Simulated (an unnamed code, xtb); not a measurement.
Two isomers of CH6F2Ge2

We compare a, `[CH3][Ge]([F])([F])[GeH3]`, a singlet, with b, `[CH3][GeH2][GeH]([F])[F]`, a singlet. Both are isolated molecules in the gas phase, relaxed with r2SCAN-D4/def2-SVP; the shapes shown needn't be the lowest conformers.

a (Å):

```xyz
11

C     1.6022    0.0024    0.1852
F    -0.6845    1.7722    0.8181
F    -0.4283   -0.5327    2.2718
Ge   -0.2720    0.0851    0.6471
Ge   -1.9938   -0.9515   -0.6913
H     2.1760    0.5426    0.9528
H     1.9415   -1.0431    0.1495
H     1.7755    0.4731   -0.7935
H    -1.9701   -0.3551   -2.1045
H    -3.3547   -0.6928   -0.0394
H    -1.7343   -2.4610   -0.7762
```

b (Å):

```xyz
11

C     1.1837    0.4134    0.6718
F    -0.4913   -2.7700   -0.6066
F    -0.6879   -0.7505   -2.4415
Ge   -0.7621    0.2893    0.7493
Ge   -1.3890   -1.3122   -0.9451
H     1.6259   -0.5737    0.8691
H     1.5523    1.1304    1.4197
H     1.4939    0.7447   -0.3297
H    -1.4357    1.6348    0.4367
H    -1.2510   -0.2144    2.1164
H    -2.8207   -1.7594   -1.2839
```

Quicker runs give these differences E(b) − E(a): GFN2-xTB −0.3 kJ/mol; HF/STO-3G +24.7 kJ/mol (at GFN2-xTB geometries); r2SCAN-D4/def2-SVP//GFN2-xTB +16.9 kJ/mol.

Problem. Estimate E(b) − E(a) at the level CCSD(T)/def2-SVP + ΔMP2/def2-TZVPP.

Solution. Calculated at CCSD(T)/def2-SVP + ΔMP2/def2-TZVPP: E(b) − E(a) = +16.4 kJ/mol, so structure a lies lower.

How the difference moves with the method:

```
                             level            geometry  E(b) − E(a) (kJ/mol)  departure from the last row (kJ/mol)  job, with rough time for the two
                          GFN2-xTB            GFN2-xTB                    −0.3                                 −16.7                      optimisation
                         HF/STO-3G            GFN2-xTB                   +24.7                                  +8.3               single point, 3.9 s
      r2SCAN-D4/def2-SVP//GFN2-xTB            GFN2-xTB                   +16.9                                  +0.4                single point, 16 s
                r2SCAN-D4/def2-SVP  r2SCAN-D4/def2-SVP                   +17.9                                  +1.5               optimisation, 3 min
                       HF/def2-SVP  r2SCAN-D4/def2-SVP                   +16.7                                  +0.3           part of the CCSD(T) run
                      MP2/def2-SVP  r2SCAN-D4/def2-SVP                   +16.6                                  +0.2           part of the CCSD(T) run
                  CCSD(T)/def2-SVP  r2SCAN-D4/def2-SVP                   +17.1                                  +0.7                      single point
CCSD(T)/def2-SVP + ΔMP2/def2-TZVPP  r2SCAN-D4/def2-SVP                   +16.4                                                   single point, 6.4 min
```

As drawn, both hold the same kinds of bond in the same numbers.

GFN2-xTB finds them nearly level. The largest departure from CCSD(T)/def2-SVP + ΔMP2/def2-TZVPP is that of GFN2-xTB, 16.7 kJ/mol. The last row adds to CCSD(T) the change of the MP2 difference between the two basis sets, here −0.7 kJ/mol.

With harmonic frequencies from r2SCAN-D4/def2-SVP (ideal gas, rigid rotor, one conformer each, 400 K, 1 atm): on the last row, ΔE + ΔZPE = +18.5 kJ/mol. A mode under 50 cm⁻¹ makes harmonic enthalpies and free energies unreliable, so none is given.

The correlated steps freeze 21 core orbitals; the filled d shell of Ge is correlated, in a basis made for valence electrons. Codes used: unnamed code, xtb 6.7.1; the last row on 2 threads of AMD EPYC (Zen 3) on a shared host.
